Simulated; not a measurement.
`CC#C[SiH3]` and `CC#[C][GeH3]` differ in one atom or group.

PBE0-D4/def2-TZVP geometries, multiplicity 1.

Scalar relativity is left out up to krypton.

| property | `CC#C[SiH3]` |
| --- | --- |
| HOMO energy (B3LYP/def2-TZVPP) / eV | -7.49 |
| LUMO energy (PBE/def2-TZVPP) / eV | -0.69 |
| HOMO–LUMO gap (PBE/def2-TZVPP) / eV | 5.85 |
| LUMO energy (ωB97M-V/def2-TZVPP) / eV | 2.21 |
| LUMO energy (PBE0/def2-TZVPP) / eV | 0.24 |
| LUMO energy (B3LYP/def2-TZVPP) / eV | 0.04 |

(1) What does the change do to each property? (Estimate.)

## Answers

(1) The program gave:
```csv
property,`CC#[C][GeH3]`,shift
HOMO energy (B3LYP/def2-TZVPP) / eV,-7.35,0.14
LUMO energy (PBE/def2-TZVPP) / eV,-0.39,0.30
HOMO–LUMO gap (PBE/def2-TZVPP) / eV,6.00,0.15
LUMO energy (ωB97M-V/def2-TZVPP) / eV,2.50,0.29
LUMO energy (PBE0/def2-TZVPP) / eV,0.53,0.29
LUMO energy (B3LYP/def2-TZVPP) / eV,0.31,0.27
```

With PBE0 the HOMO rises by 0.14 eV and the LUMO rises by 0.29 eV, so the gap widens by about 0.15 eV. PBE moves the HOMO by 0.15 eV and ωB97M-V by 0.14 eV.

B3LYP here is the variant with VWN-RPA as its local correlation; programs differ in this.

Positive LUMOs are unbound, so they and the gaps depend on the basis.

Wall times of runs on species here (10 atoms): PBE0-D4/def2-TZVPP single point (2 runs), 1.8 to 3.3 s each on 2 to 4 threads; PBE0-D4/def2-TZVP vibrational analysis, 2.7 min on 2 threads. They ran on Arm Neoverse V1 or Arm Neoverse V2. The hosts were shared, and the program was a development build.
